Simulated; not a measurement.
The numbers below are computed, except where a source is named.
Question: The mean radii <r> (bohr) of the occupied orbitals of an atom or ion are listed with their occupations. Code: a radial shooting solver on a logarithmic mesh with Libxc functionals. Model: scalar-relativistic Kohn-Sham, exchange-only LDA, spin-polarised, spherical densities, finite nucleus; Fermi nuclear charge, rms radius of each element as measured or else 0.836 A^(1/3) + 0.57 fm.

orbital  occ.      <r>
1s up       1  0.01505
1s down     1  0.01505
2s up       1  0.06330
2s down     1  0.06330
2p up       3  0.05801
2p down     3  0.05801
3s up       1   0.1633
3s down     1   0.1633
3p up       3   0.1660
3p down     3   0.1660
3d up       5   0.1506
3d down     5   0.1506
4s up       1   0.3570
4s down     1   0.3570
4p up       3   0.3820
4p down     3   0.3820
4d up       5   0.3990
4d down     5   0.3990
4f up       7   0.4073
4f down     7   0.4073
5s up       1   0.7686
5s down     1   0.7686
5p up       3   0.8708
5p down     3   0.8705
5d up       5    1.078
5d down     5    1.076
6s up       1    1.840
6s down     1    1.835
6p up       3    2.361
6p down     2    2.370

Name the element and its charge. Open shells, if any, are filled with parallel spins first.

Answer: Z = 86, radon, charge +1: Rn+ in [Hg] 6p5. The 1s radius gives Z: for a bare nucleus <r> = (2 gamma + 1)/(2Z) with gamma = sqrt(1 - (Z/c)^2), 0.01487 bohr for Z = 86, and screening makes it slightly larger (0.01505 here). The occupations add up to 85, and the charge is Z minus that.

Timing: the calculation behind this needed 0.29 s of wall time on one thread (processor not recorded).
